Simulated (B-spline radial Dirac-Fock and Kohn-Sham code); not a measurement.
Calculated with a radial finite-basis atomic code, using Dirac-Fock energy differences between relaxed states, corrected for Breit and QED terms. Electron correlation is not included.

Q: An atom or ion in its tabulated ground configuration has these computed binding energies (the last is its least bound level). Which is it?

| level | binding energy (eV) |
| --- | --- |
| L1 | 11377.4 |
| L2 | 10837.9 |
| L3 | 9659.6 |
| N1 | 640.3 |
| N2 | 542.4 |
| N4 | 322.6 |
| N6,7 | 110.7 |

A: Hf⁶⁺: Z = 72 with 66 electrons, [Kr] 4d10 4f13 5s2 5p5.

Q: Identify the element and charge state from the binding energies below (tabulated ground configuration; the least bound level is included).

```tsv
level	binding energy (eV)
1s	184739.0
2p1/2	41976.1
2p3/2	32709.3
3s	16166.4
3p1/2	15730.3
3p3/2	13317.6
3d	12495.9
```

A: Mt⁸⁵⁺: Z = 109 with 24 electrons, [Ar] 3d6. The hydrogen-like estimate √(E/Ry) = 116.5 for the K level lies 7.5 above Z (screening lowers it, relativity raises it); the outermost level, at 12495.9 eV, fixes the charge.
